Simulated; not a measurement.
Predict a relaxed structure of fac-FeCl3(THF)3 (C12H24Cl3FeO3), charge 0, sextet, at PBE-D4/def2-SVP.


```xyz
43

Fe    0.394    0.715   -1.427
Cl   -1.186    2.084   -2.312
O     1.613   -0.544    0.067
C     1.923    0.000    1.376
C     3.225   -0.676    1.794
C     3.942   -0.804    0.445
C     2.798   -1.196   -0.482
H     1.062   -0.196    2.044
H     2.059    1.098    1.274
H     3.784   -0.078    2.540
H     3.030   -1.678    2.234
H     4.351    0.179    0.132
H     4.765   -1.546    0.443
H     2.921   -0.861   -1.529
H     2.612   -2.295   -0.479
Cl    2.233    2.043   -1.386
O    -1.160   -0.893   -0.881
C    -0.712   -2.208   -0.462
C    -1.843   -3.157   -0.844
C    -2.340   -2.519   -2.147
C    -2.273   -1.033   -1.816
H    -0.486   -2.166    0.621
H     0.219   -2.453   -1.017
H    -1.489   -4.200   -0.966
H    -2.643   -3.154   -0.073
H    -1.639   -2.745   -2.977
H    -3.356   -2.843   -2.446
H    -2.076   -0.379   -2.685
H    -3.193   -0.674   -1.301
Cl    0.843   -0.696   -3.147
O    -0.386    1.564    0.562
C    -1.732    1.248    1.000
C    -2.148    2.416    1.887
C    -1.465    3.589    1.173
C    -0.122    2.983    0.784
H    -1.707    0.264    1.508
H    -2.384    1.176    0.103
H    -3.249    2.518    1.954
H    -1.751    2.295    2.917
H    -2.028    3.861    0.257
H    -1.356    4.494    1.802
H     0.316    3.400   -0.142
H     0.630    3.063    1.601
```
Point group C3 (tolerance 0.1 Å). The metal has 6 neighbours: Cl 2.27 Å, O 2.30 Å, Cl 2.27 Å, O 2.30 Å, Cl 2.27 Å, O 2.30 Å. This is one stationary point.

Single mean-field runs in def2-SVP are fitted with def2-universal-jkfit.

Cost: the PBE-D4/def2-SVP relaxation behind this (43 atoms in its input) took 68 s (wall time) on one NVIDIA H100 GPU, with 2 threads of AMD EPYC 7R13. Launch command: `dft run in.yaml --threads 2 --pin off --events-out ev --progress --plain --max-ram 32768MiB --backend cuda --devices 0, --max-vram 18GiB`. The host and GPU were shared with other jobs. The program was a development build.
